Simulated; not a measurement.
Molecule: CH$_{8}$FNSi$_{2}$, charge 0, multiplicity 1. SMILES: C[SiH](F)N[SiH3]

Atoms: Si1, C2, F3, N4, Si5, H6, H7, H8, H9, H10, H11, H12, H13. Bonds: Si1-C2, Si1-F3, Si1-N4, Si1-H6, C2-H7, C2-H8, C2-H9, N4-Si5, N4-H10, Si5-H11, Si5-H12, Si5-H13.

Optimised bond lengths (Å) and angles (degrees) at several levels: HF/def2-TZVP with the program; SVWN5/def2-TZVP with the program; r2SCAN/def2-TZVP with the program; PBE0/def2-TZVP with the program; wB97X-V/def2-TZVP with the program.

| coordinate | HF/def2-TZVP | SVWN5/def2-TZVP | r2SCAN/def2-TZVP | PBE0/def2-TZVP | wB97X-V/def2-TZVP |
|---|---|---|---|---|---|
| Si1-C2 | 1.859 | 1.837 | 1.850 | 1.851 | 1.854 |
| Si1-F3 | 1.583 | 1.606 | 1.607 | 1.606 | 1.611 |
| Si1-N4 | 1.707 | 1.709 | 1.715 | 1.714 | 1.716 |
| Si1-H6 | 1.472 | 1.493 | 1.482 | 1.483 | 1.482 |
| C2-H7 | 1.085 | 1.101 | 1.093 | 1.092 | 1.094 |
| C2-H9 | 1.085 | 1.102 | 1.092 | 1.092 | 1.094 |
| N4-Si5 | 1.723 | 1.725 | 1.731 | 1.730 | 1.734 |
| N4-H10 | 0.999 | 1.022 | 1.013 | 1.011 | 1.013 |
| C2-Si1-F3 | 106.7 | 107.0 | 106.8 | 106.9 | 106.8 |
| C2-Si1-N4 | 113.1 | 111.7 | 112.3 | 112.5 | 112.2 |
